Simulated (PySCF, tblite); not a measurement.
Isomers of C6H8F (doublet state), one GFN2-xTB conformer each. Single-point energies are computed at B3LYP/pcH-1 (PySCF, gas phase, no added dispersion term), electronic only. GFN2-xTB treats the open shell by occupation alone, and not every SCF solution was tested for stability.

Question: Rank them by B3LYP/pcH-1 energy, lowest first (kJ/mol).
A. `[CH2:1]=[C:2]1[CH2:3][CH2:4][C:5]([F:6])[CH2:7]1` (doublet state) with C1–C2–C3–C4 157°, C2–C3–C4–C5 24°, C3–C4–C5–F6 -167°, C4–C5–C7–C2 6°
B. `[CH2:1][C@@H:2]1[C@H:3]([F:4])[C:5]12[CH2:6][CH2:7]2` (doublet state) with H–C1–C2–C3 35° and -142°
C. `[H]/[C:1]=[C:2]1\[CH2:3][CH2:4][C@@H:5]([F:6])[CH2:7]1` (doublet state) with C1–C2–C3–C4 -161°, C2–C3–C4–C5 -34°, C3–C4–C5–F6 -81°, C4–C5–C7–C2 -25°
D. `[F:1][CH2:2][C:3]12[CH2:4][C:5]([CH2:6]1)[CH2:7]2` (doublet state) with F1–C2–C3–C4 -61°

Answer: A (0.0), C (57.5), B (158.2), D (221.5).

As drawn, the highest has a four-membered ring and a quaternary carbon, which the lowest lacks. GFN2-xTB itself gives, in the same order: 0.0, 58.1, 122.8, 165.4. Both levels put the same isomer lowest; measured from each level's own lowest isomer, the values differ by up to 56.1 kJ/mol (FCC12C[C](C1)C2: 165.4 against 221.5).

Q: What happens when harmonic zero-point energies from GFN2-xTB frequencies are added?

A: 
```
                    SMILES  ZPE (kJ/mol)  electronic (kJ/mol)  with ZPE (kJ/mol)
            C=C1CC[C](F)C1         316.1                  0.0                0.0
  [H]/[C]=C1\CC[C@@H](F)C1         317.2                 57.5               58.6
[CH2][C@@H]1[C@H](F)C12CC2         310.9                158.2              153.0
           FCC12C[C](C1)C2         321.3                221.5              226.7
```

The zero-point energies span 10.4 kJ/mol. The order is unchanged.

Q: As an exercise, what shares would exp(−E/RT) give at 2000 K from these electronic energies alone (no entropy, no degeneracies)?

A: RT = 16.629 kJ/mol: C=C1CC[C](F)C1 96.9 %, [H]/[C]=C1\CC[C@@H](F)C1 3.1 %, [CH2][C@@H]1[C@H](F)C12CC2 under 0.1 %, FCC12C[C](C1)C2 under 0.1 %.

Wall-clock times with 15 atoms in the input: PySCF (4 runs), 49 to 95 s each. They ran on one thread of various AMD EPYC and Arm Neoverse processors. Each time covers all that its run computed. The hosts were shared with other jobs.
